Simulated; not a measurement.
All-electron atom: No2+ in [Rn] 5f14 (the NIST ground configuration).

Method: Dirac Kohn-Sham, LB94 model potential, spin-unpolarised, spherical densities, finite nucleus; Fermi nuclear charge, rms radius 5.9 fm (estimated from 0.836 A^(1/3) + 0.57 fm); computed with a radial shooting solver on a logarithmic mesh with Libxc functionals.

Energy parts (eV):
part                   energy
kinetic            1310065.59
electron-nucleus  -2661447.94
Hartree             367012.72
(The LB94 potential has no energy functional, so no total or exchange-correlation energy is given.)

Orbitals (lengths in bohr, moments of r in powers of bohr; <r^-3> diverges for s and p1/2):
| orbital | occ. | eigenvalue (eV) | <r^-3> |
|---|---|---|---|
| 1s1/2 | 2 | -149931.4 | - |
| 2s1/2 | 2 | -29206.89 | - |
| 2p1/2 | 2 | -28340.42 | - |
| 2p3/2 | 4 | -21808.04 | 52040 |
| 3s1/2 | 2 | -7626.013 | - |
| 3p1/2 | 2 | -7212.128 | - |
| 3p3/2 | 4 | -5668.334 | 13510 |
| 3d3/2 | 4 | -5009.761 | 2434 |
| 3d5/2 | 6 | -4717.780 | 1747 |
| 4s1/2 | 2 | -2068.979 | - |
| 4p1/2 | 2 | -1873.563 | - |
| 4p3/2 | 4 | -1452.808 | 3748 |
| 4d3/2 | 4 | -1141.850 | 650.2 |
| 4d5/2 | 6 | -1067.948 | 452.0 |
| 4f5/2 | 6 | -658.7861 | 119.0 |
| 4f7/2 | 8 | -637.9152 | 109.6 |
| 5s1/2 | 2 | -493.9565 | - |
| 5p1/2 | 2 | -411.7752 | - |
| 5p3/2 | 4 | -299.2217 | 985.8 |
| 5d3/2 | 4 | -178.6516 | 147.6 |
| 5d5/2 | 6 | -162.2964 | 99.81 |
| 6s1/2 | 2 | -86.9121 | - |
| 6p1/2 | 2 | -62.1198 | - |
| 6p3/2 | 4 | -44.9630 | 136.3 |
| 5f5/2 | 6 | -30.0079 | 14.35 |
| 5f7/2 | 8 | -27.6289 | 12.65 |
| 7s1/2 | 0 | -22.8080 | - |
| 6d3/2 | 0 | -20.6432 | 8.999 |
| 6d5/2 | 0 | -19.6808 | 5.798 |

The highest occupied level is 5f7/2 at -27.629 eV. For comparison, the ionisation energy in NIST's Atomic Spectra Database is 25.8 eV (semi-empirical). In exact Kohn-Sham theory the highest level is minus the ionisation energy, but local and semilocal functionals leave it too shallow, through self-interaction and a potential that decays too fast; potentials with the right tail come closer. The density falls to 0.001 e/bohr^3 at r = 3.42 bohr.

Time and hardware: the calculation behind this needed 0.21 s on one thread (processor not recorded).
